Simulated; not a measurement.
Cf36+, 62 electrons, occupied as [Kr] 4d10 4f14 5s2. Calculated with a radial shooting solver on a logarithmic mesh with Libxc functionals: non-relativistic Kohn-Sham, PBE, spin-polarised, spherical densities, point nucleus; relativity is left out, which matters for an element this heavy.

Normalised radial functions P(r) = r R(r), r in bohr:

r,4d,5s
0.0009808,0.0000,0.0885
0.001277,0.0001,0.1118
0.00165,0.0001,0.1391
0.002148,0.0003,0.1719
0.002775,0.0006,0.2078
0.003613,0.0014,0.2471
0.004668,0.0029,0.2835
0.006078,0.0061,0.3124
0.007851,0.0123,0.3217
0.01022,0.0252,0.2976
0.01321,0.0493,0.2257
0.0172,0.0958,0.0888
0.02221,0.1757,-0.1022
0.02892,0.3129,-0.3249
0.03736,0.5143,-0.4891
0.04865,0.7881,-0.4887
0.06284,1.0646,-0.2332
0.08183,1.2253,0.2499
0.1057,1.0656,0.6655
0.1376,0.4179,0.6242
0.1778,-0.5954,-0.0297
0.2315,-1.6019,-0.8482
0.2991,-2.0109,-0.9126
0.3894,-1.6634,0.0980
0.503,-0.9396,1.2887
0.655,-0.3311,1.5743
0.8461,-0.0699,0.9377
1.102,-0.0069,0.2748
1.423,-0.0003,0.0382
1.853,0.0000,0.0018

4d: eigenvalue -2017.1 eV, 1 radial node at r = 0.154 bohr, <r> = 0.321 bohr, 90 % of the charge inside 0.471 bohr. 5s: eigenvalue -1253.7 eV, 4 radial nodes at r = 0.0195, 0.0720, 0.176, 0.382 bohr, <r> = 0.607 bohr, 90 % of the charge inside 0.842 bohr.

The run behind this needed 0.2 s of wall time on one thread (processor not recorded).
